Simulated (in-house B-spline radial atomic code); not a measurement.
RPA and G0W0 for Th⁴⁺, [Xe] 4f14 5d10 6s2 6p6, as one setting changes: the share of exact exchange in the PBE hybrid start. A dash marks a level of low quasi-particle weight. Computed with an all-electron radial atomic-structure program (B-spline basis): all electrons, scalar-relativistic (spin-free one-electron X2C), finite nucleus, each spin shell either full or empty, empty states to l = 9 with an (l + 1/2)⁻⁴ tail; G0W0 by contour deformation at full frequency.

Without the two-electron picture change, the correlation of inner shells comes somewhat too large for so heavy an element.

Spin-orbit coupling, left out, splits p levels strongly here.

| share of exact exchange in the PBE hybrid start | mean-field level (eV) | G0W0 level (eV) | RPA correlation (Eh) |
| --- | --- | --- | --- |
| 0 | -55.17 | 6p -61.40 | -7.8766 |
| 0.1 | -55.86 | 6p -61.46 | -7.8252 |
| 0.2 | -56.56 | 6p -61.50 | -7.7751 |
| 0.3 | -57.25 | 6p -61.54 | -7.7264 |
| 0.4 | -57.95 | 6p -61.57 | -7.6788 |
| 0.5 | -58.64 | 6p -61.60 | -7.6325 |
| 0.6 | ? | ? | ? |
| 0.7 | ? | ? | ? |
| 0.8 | -60.73 | 6p -61.66 | -7.4995 |
| 0.9 | -61.43 | 6p -61.67 | -7.457 |
| 1 | -62.13 | 6p -61.69 | -7.4155 |

**Question.** What belongs in the row for 0.7?

**Answer.** mean-field level (eV): -60.04; G0W0 level (eV): 6p -61.64; RPA correlation (Eh): -7.5428.

**Question.** What belongs in the row for 0.6?

**Answer.** mean-field level (eV): -59.34; G0W0 level (eV): 6p -61.62; RPA correlation (Eh): -7.5871.

**Question.** At what share of exact exchange does G0W0 leave the highest level unchanged?

**Answer.** Near 0.94, where the shift changes sign (-0.243 eV at 0.9, +0.441 eV at 1).

Cost: 6 timed runs behind this took 9 to 9.7 s of wall time each (median 9.4 s), on one thread (processor not recorded).
